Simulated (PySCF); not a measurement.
# Finite-field polarisability of Ar⁺ (argon, charge +1)

[Ne] 3s2 3p5, 2P determinant. Calculation: PySCF 2.14, in aug-cc-pVDZ-DK (5s4p2d, 27 functions); the spin-free X2C one-electron Hamiltonian (Gaussian nucleus). Frozen: [Ne]. Energy changes in a uniform field (μhartree):

```json
{"axis": "x", "F (au)": "0.0056", "HF": "-100.947", "MP2": "-100.776", "CCSD": "-100.981", "CCSD(T)": "-101.140"}
{"axis": "x", "F (au)": "0.0112", "HF": "-403.801", "MP2": "-403.121", "CCSD": "-403.947", "CCSD(T)": "-404.583"}
{"axis": "y", "F (au)": "0.0055", "HF": "-100.129", "MP2": "-100.928", "CCSD": "-101.425", "CCSD(T)": "-101.624"}
{"axis": "y", "F (au)": "0.011", "HF": "-400.556", "MP2": "-403.760", "CCSD": "-405.750", "CCSD(T)": "-406.543"}
```

By symmetry the remaining axis equals y.

Problem. Derive α along x at CCSD(T) from the two fields.

Solution. With ΔE = −αF²/2 − γF⁴/24, α = −(16 ΔE(F) − ΔE(2F))/(6F²) = 6.450 bohr³.

Problem. And the mean polarisability at each level?

Solution. The components xx, yy, zz at CCSD(T) are 6.450, 6.719, 6.719, the third axis being equal by symmetry to one of the two computed. Means: HF 6.559, MP2 6.591, CCSD 6.617, CCSD(T) 6.629 bohr³.

A double-zeta set is small for polarisabilities.
